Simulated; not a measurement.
The berkelium ion Bk70+, configuration [Ar] 3d9. Method: scalar-relativistic Kohn-Sham, XLYP, spin-polarised, spherical densities, point nucleus; open shells are filled with parallel spins first (spin-orbit coupling, left out, can overturn this in heavy ions); computed with a radial shooting solver on a logarithmic mesh with Libxc functionals.

Normalised radial functions P(r) = r R(r), r in bohr:

```
   r/bohr * 3p up, o 3d down, + 4s up (the largest magnitude, 2.98, reaches the edge; | marks zero, & curves that meet)
 0.001487                             &    +
 0.001663                             o*   +
 0.001875                             o*   +
 0.002097                             o*   +
 0.002365                             o*    +
 0.002666                             o*    +
 0.002982                             o*    +
 0.003362                             o *   +
 0.003791                             o *   +
  0.00424                             o *   +
 0.004781                             o  *  +
 0.005348                             o  *  +
 0.006029                             o   * +
 0.006798                             o   * +
 0.007604                             o    &
 0.008573                             o    +*
 0.009589                             o   +  *
  0.01081                             |o +    *
  0.01219                             |o+      *
  0.01363                             +o         *
  0.01537                            +|o          *
  0.01733                          +  | o          *
  0.01939                        +    | o           *
  0.02186                       +     |  o           *
  0.02445                     +       |   o           *
  0.02757                    +        |    o          *
  0.03108                    +        |      o        *
  0.03477                   +         |       o      *
   0.0392                    +        |         o   *
   0.0442                      +      |          *o
  0.04943                        +    |       *      o
  0.05574                            +|  *             o
  0.06234                           * | +                 o
  0.07029                     *       |     +               o
  0.07925                *            |         +             o
  0.08864          *                  |           +             o
  0.09995      *                      |             +            o
   0.1118   *                         |            +            o
    0.126  *                          |         +              o
   0.1421   *                         |   +                  o
    0.159     *                     + |                   o
   0.1792         *          +        |                o
   0.2021             *+              |            o
    0.226         +       *           |        o
   0.2548        +            *       |     o
    0.285        +               *    |   o
   0.3214           +               * | o
   0.3624                +           *|o
   0.4053                    +       *o
    0.457                        +    &
   0.5152                          +  &
   0.5763                            +&
   0.6498                             &
   0.7268                             &
   0.8195                             &
```

3p up: eigenvalue -9676.7 eV, 1 radial node at r = 0.0599 bohr, <r> = 0.137 bohr, 90 % of the charge inside 0.205 bohr. 3d down: eigenvalue -8697.6 eV, 0 radial nodes, <r> = 0.124 bohr, 90 % of the charge inside 0.191 bohr. 4s up (empty): eigenvalue -5560.6 eV, 3 radial nodes at r = 0.0139, 0.0584, 0.154 bohr, <r> = 0.261 bohr, 90 % of the charge inside 0.369 bohr.

The run behind this took 0.18 s of wall time on one thread (processor not recorded).
